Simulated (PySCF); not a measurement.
## A survey of $^{29}$Si NMR shifts

PySCF 2.14 calculation with shieldings: GIAO PBE0/pcSseg-1 and structure optimised with GFN2-xTB; one averaged value for each set of equivalent atoms, non-relativistic, one computed conformer, no solvent model.

Shieldings were converted by a linear fit to measured shifts: $^{29}$Si (scatter 8.9 ppm rms, 25.8 ppm with the 6 outliers that the fit left out vs TMS, solution or neat liquid). Occasional misses reach two or three times the rms, and more in compound classes unlike the fitted ones.

Question: Give the $^{29}$Si shifts of `[H]/N=C/[SiH2]C1CCC1`, `F[C@@H]1C[C@H]([SiH3])[Si@@H](N[SiH3])C1`, `CC1=C[C@H](C)N[SiH2]1`, `CN([SiH3])[C@]12C[C@H]1C2`, `COCO[SiH2]O[SiH3]`, `CC(C)([SiH3])Cl`, `C[Si@@H]([SiH3])[SiH2][SiH2]Cl`.

Answer: 
```
                                                               compound                                             environment  δ (ppm)
                                                   [H]/N=C/[SiH2]C1CCC1                              silicon bonded to 2 C, 2 H    -43.2
[F:1][C@@H:2]1[CH2:3][C@H:4]([SiH3:5])[Si@@H:6]([NH:7][SiH3:8])[CH2:9]1  Si6: silicon bonded to 2 C, N, H, in a 5-membered ring      0.3
[F:1][C@@H:2]1[CH2:3][C@H:4]([SiH3:5])[Si@@H:6]([NH:7][SiH3:8])[CH2:9]1                           Si8: silicon bonded to N, 3 H    -53.9
[F:1][C@@H:2]1[CH2:3][C@H:4]([SiH3:5])[Si@@H:6]([NH:7][SiH3:8])[CH2:9]1                           Si5: silicon bonded to C, 3 H    -58.4
                                                  CC1=C[C@H](C)N[SiH2]1       silicon bonded to C, N, 2 H, in a 5-membered ring    -33.0
                                              CN([SiH3])[C@]12C[C@H]1C2                                silicon bonded to N, 3 H    -51.0
                          [CH3:1][O:2][CH2:3][O:4][SiH2:5][O:6][SiH3:7]                         Si5: silicon bonded to 2 O, 2 H    -38.9
                          [CH3:1][O:2][CH2:3][O:4][SiH2:5][O:6][SiH3:7]                           Si7: silicon bonded to O, 3 H    -43.3
                                                        CC(C)([SiH3])Cl                                silicon bonded to C, 3 H    -47.9
                       [CH3:1][Si@@H:2]([SiH3:3])[SiH2:4][SiH2:5][Cl:6]                      Si5: silicon bonded to Cl, Si, 2 H    -28.6
                       [CH3:1][Si@@H:2]([SiH3:3])[SiH2:4][SiH2:5][Cl:6]                       Si2: silicon bonded to C, 2 Si, H    -72.9
                       [CH3:1][Si@@H:2]([SiH3:3])[SiH2:4][SiH2:5][Cl:6]                          Si3: silicon bonded to Si, 3 H   -100.1
                       [CH3:1][Si@@H:2]([SiH3:3])[SiH2:4][SiH2:5][Cl:6]                        Si4: silicon bonded to 2 Si, 2 H   -106.3
```

Run times: 7 timed runs behind this (PBE0/pcSseg-1 NMR shielding; inputs of 14 to 23 atoms) took 16 s to 1.8 min of wall time each (median 51 s), on one thread of various AMD EPYC and Arm Neoverse processors. The hosts were shared with other jobs, which can slow a run.
